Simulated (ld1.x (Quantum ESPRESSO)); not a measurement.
# BLYP ultrasoft dataset for La (Z = 57), scalar-relativistic all-electron reference.

The input file (ld1.x (Quantum ESPRESSO) 7.5):

```
&input
   title='La', zed=57., rel=1, dft='BLYP', iswitch=3,
   config='[Xe] 4f0 5d1 6s2 6p0',
   nld=4, rlderiv=4.25, eminld=-5.0, emaxld=5.0, deld=0.02
 /
 &inputp
   pseudotype=3, tm=.true., lloc=-2, rcloc=2.95,
   nlcc=.false.,
   file_pseudopw='La.UPF', file_wfcaegen='ae.wfc', file_wfcncgen='nc.wfc', file_beta='beta', file_chi='chi', file_wfcusgen='us.wfc'
 /
8
5S  1  0   2.00   0.00  2.25  2.80  0.0
6S  2  0   2.00   0.00  2.25  2.80  0.0
5P  2  1   6.00   0.00  2.75  3.70  0.0
6P  3  1   0.00   0.00  2.75  3.70  0.0
5D  3  2   1.00   0.00  2.90  3.90  0.0
5D  3  2   0.00   1.10  2.90  3.90  0.0
4F  4  3   0.00   0.00  1.45  1.90  0.0
4F  4  3   0.00   0.25  1.45  1.90  0.0
 &test
   configts(1)='4f0 5s2 5p6 5d1 6s2 6p0'
 /
```

Command:

```bash
ld1.x < La.in > La.out
```

Resulting log (shortened: banner, matrices, multipoles, cross overlaps and the repeated all-electron block are left out):

```
[... start of the log left out ...]

       Warning: n=1, l=0 expected 0 nodes, found 1
       Setting wfc to zero for this iteration
       (This warning will only be printed once per wavefunction)

       Zero norm: self consistency problem; state:  3 (l=  1, j=0.0)
       Zero norm: self consistency problem; state:  2 (l=  0, j=0.0)

       Warning: n=3, l=2 expected 0 nodes, found 1
       Setting wfc to zero for this iteration
       (This warning will only be printed once per wavefunction)

       Zero norm: self consistency problem; state:  4 (l=  2, j=0.0)

       Warning: n=2, l=0 expected 1 nodes, found 2
       Setting wfc to zero for this iteration
       (This warning will only be printed once per wavefunction)

       Zero norm: self consistency problem; state:  5 (l=  0, j=0.0)
       Zero norm: self consistency problem; state:  2 (l=  0, j=0.0)
       Zero norm: self consistency problem; state:  4 (l=  2, j=0.0)
       Zero norm: self consistency problem; state:  5 (l=  0, j=0.0)
       Zero norm: self consistency problem; state:  2 (l=  0, j=0.0)
       Zero norm: self consistency problem; state:  3 (l=  1, j=0.0)
       Zero norm: self consistency problem; state:  4 (l=  2, j=0.0)
       Zero norm: self consistency problem; state:  5 (l=  0, j=0.0)
       Zero norm: self consistency problem; state:  2 (l=  0, j=0.0)
       Zero norm: self consistency problem; state:  3 (l=  1, j=0.0)
       Zero norm: self consistency problem; state:  4 (l=  2, j=0.0)

 %%%%%%%%%%%%%%%%%%%%%%%%%%%%%%%%%%%%%%%%%%%%%%%%%%%%%%%%%%%%%%%%%%%%%%%%%%%%%%
     Error in routine chargeps (1):
     negative rho
 %%%%%%%%%%%%%%%%%%%%%%%%%%%%%%%%%%%%%%%%%%%%%%%%%%%%%%%%%%%%%%%%%%%%%%%%%%%%%%

     stopping ...
```

The run stopped because the pseudo-density turned negative during the self-consistent test, most likely because a state had been found with a wrong node count and its wave set to zero before.

The run took about 0.64 s on one core of a shared server CPU.
